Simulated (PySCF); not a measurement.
Spinor energies of Sg⁹⁷⁺ (seaborgium, charge +97)

Start: [He] 2s2 2p5; 2p1/2 filled at m_j = -1/2, +1/2; 2p3/2 filled at m_j = -1/2, +1/2, +3/2. Calculated with PySCF 2.14 in an uncontracted even-tempered set (16 s from 110 bohr⁻², ratio 2.4; 14 p from 140 bohr⁻², ratio 2.4; 5 d from 470 bohr⁻², ratio 2.6; 4 f from 710 bohr⁻², ratio 2.6): generalised Hartree-Fock with the X2C-1e Hamiltonian and a Gaussian nucleus; one run each with spin-orbit coupling (SO) switched off, then screened by Boettger's factors.

| spinor shell | electrons | ε, spin-free (eV) | ε, screened SO (eV) | weight of nominal j (screened SO) | rms radius, screened SO (bohr) |
| --- | --- | --- | --- | --- | --- |
| 1s1/2 | 2 | -177966.5 | -177761.5 | 1.000 | 0.0120 |
| 2s1/2 | 2 | -44124.7 | -44066.8 | 1.000 | 0.0483 |
| 2p1/2 | 2 | -37006.6 | -43289.8 | 1.000 | 0.0397 |
| 2p3/2 | 3 | -37006.6 | -35057.7 | 1.000 | 0.0506 |

| quantity | spin-free | screened SO |
| --- | --- | --- |
| E (hartree) | -24048.17268 | -24302.23730 |
| M_J | 3/2 | 3/2 |
| ⟨J²⟩ | 3.750 | 3.750 |
| ⟨L²⟩ | 2.000 | 2.150 |
| ⟨S²⟩ | 0.750 | 0.900 |

Each row is a mean over spinors that exchange with the open shell spreads, by up to 106.09 eV (2s1/2).

Breit and QED terms are absent; they matter most for the inner s and p1/2 levels.

Densities and radii are taken from the X2C orbitals without a picture-change correction, which distorts them close to the nucleus.

Without spin-orbit coupling the j labels of p, d and f shells carry no meaning; the spin-free column gives the mean over the occupied spinors of each nl shell.

Timing: two timed runs behind this needed 5.8 s of wall time each, on one thread of Arm Neoverse N1. The hosts were shared with other jobs, which can slow a run. Work shared with other runs, such as the integrals, isn't counted.
